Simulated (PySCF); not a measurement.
# What settings do to a single point of [OsO2(CN)2]2+

The sound run of [OsO2(CN)2]2+ (singlet) uses PySCF 2.14.0, RKS BP86, Os def2-SVP with ECP60, O def2-SVP, C def2-SVP, N def2-SVP; non-relativistic Hamiltonian with scalar-relativistic core potentials where named; density fitting; no spin-orbit coupling, grid (50, 194), threshold 1e-8 Eh and 55 cycles, at the relaxed geometry:

```xyz
7

Os    0.0000    0.0000    0.1779
O     0.9883    0.9883    1.1217
O    -0.9883   -0.9883    1.1217
C     1.1240   -1.1240   -0.9568
N     1.7773   -1.7773   -1.7306
C    -1.1240    1.1240   -0.9568
N    -1.7773    1.7773   -1.7306
```

There Os1 has a Mulliken charge of 1.34 e and the dipole about the centre of mass is 2.44 D. Each run below changes one thing and starts from free metal ions and neutral atoms unless it says otherwise; with 55 cycles, smearing, a level shift and second-order steps follow where DIIS fails, and their cycles count. Energy shifts count from the sound run.

| change | outcome | cycles | energy shift (eV) | largest force component (eV/Å) | charge on Os1 (e) | dipole about the centre of mass (D) |
| --- | --- | --- | --- | --- | --- | --- |
| spin (2S) set to 12, limit 82 cycles | converged | 21 | 24.08 | 11.32 | 0.98 | 4.56 |
| cycle limit 3 | not converged | 3 | – | – | – | – |
| grid (99, 590) | converged | 17 | 0.0028 | 0.01 | 1.34 | 2.44 |
| all coordinates × 1.05 | converged | 26 | 0.85 | 2.91 | 1.30 | 3.04 |

Task: How does the run with this change end: threshold 1e-05?

Result: outcome converged, cycles 14, energy shift (eV) 0.0000, largest force component (eV/Å) 0.01, charge on Os1 (e) 1.34, dipole about the centre of mass (D) 2.43.

Unsound on purpose, so not properties of the compound: spin (2S) set to 12, limit 82 cycles.

Forces carry noise of the integration grid, about 0.01 to 0.03 eV/Å.

Cost: 7 timed runs behind this (inputs of 7 atoms; 1 unconverged or failed) lasted 1 to 69 s of wall time each (median 9.2 s), on 2 threads of Arm Neoverse V2. The hosts were shared, so the times are rough.
